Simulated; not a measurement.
Results of a calculation; reference values are marked as such.
Question: The table gives one normalised radial function P(r) = r R(r) of Cf43+ in [Kr] 4d10 4f9 (r in bohr). Code: a radial shooting solver on a logarithmic mesh with Libxc functionals. Model: scalar-relativistic Kohn-Sham, exchange-only LDA, spin-polarised, spherical densities, point nucleus; open shells are filled with parallel spins first (spin-orbit coupling, left out, can overturn this in heavy ions).

r,P
0.001921,0.0000
0.002442,0.0000
0.003104,0.0000
0.003946,0.0000
0.005016,0.0001
0.006377,0.0001
0.008106,0.0003
0.01031,0.0007
0.0131,0.0016
0.01665,0.0038
0.02117,0.0088
0.02713,0.0201
0.03449,0.0436
0.04384,0.0909
0.05574,0.1808
0.07085,0.3398
0.09007,0.5951
0.1145,0.9576
0.1456,1.3918
0.1851,1.7907
0.2352,1.9912
0.2991,1.8614
0.3802,1.4135
0.4833,0.8297
0.6144,0.3500
0.781,0.0963
0.9929,0.0153

Which n and l does it have? It may be an empty orbital.

Answer: n = 4, l = 3: the number of nodes gives n - l - 1 = 0, the rise at small r (about r^(l+1), flatter next to the nucleus through relativity) gives l, and the extent must fit the shell. The curve is that of 4f up; the table hardly tells the two spins apart. 4f up: eigenvalue -2090.8 eV, 0 radial nodes, <r> = 0.287 bohr, 90 % of the charge inside 0.432 bohr.

Time and hardware: the calculation behind this took 0.24 s of wall time on one thread (processor not recorded).
